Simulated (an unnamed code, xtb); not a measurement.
One start relaxed at several levels (xtb for GFN2-xTB, else the unnamed code in def2-TZVP; the unnamed code runs restricted): Cl2H4OSi2 (intended: SMILES [SiH3]O[SiH](Cl)Cl), bond Si1-H6 stretched by 0.9 A.

```xyz
9

Si     0.4294    -0.9481     0.9681
O      0.2732     0.7676     0.9155
Si    -0.4558     1.1847    -0.5935
Cl    -2.3841     0.3753    -0.7794
Cl     0.7400     0.6153    -2.2224
H      1.8282    -1.7190    -0.7844
H     -0.8898    -1.5945     0.8910
H      1.0488    -1.3294     2.2456
H     -0.5900     2.6480    -0.6404
```
Charge 0, spin multiplicity 1.

Bonds are judged by distance (1.2 times the sum of covalent radii, 1.32 for bridging hydrogen, 1.5 where pieces are held stiffly; atoms across a flat four-ring of two O, N, S or halogen bridges, and doubly bridged s-block atoms, are not joined).

```tsv
level	first stationary point	lowering from it (kcal/mol)	final structure	point group	Cl–Si bonds (Å)	O–Si bonds (Å)	Si–H bonds (Å)	lowest mode (cm⁻¹)	rough cost (core-s, shared machine)
GFN2-xTB	minimum	0.0	same bonds	Cs	2.002	1.605 to 1.635	1.447 to 1.460	32	-
PBE	minimum	0.0	same bonds	Cs	2.057	1.625 to 1.667	1.478 to 1.493	20	100
PBE0	minimum	0.0	same bonds	C1	2.040	1.607 to 1.648	1.468 to 1.483	23	200
```
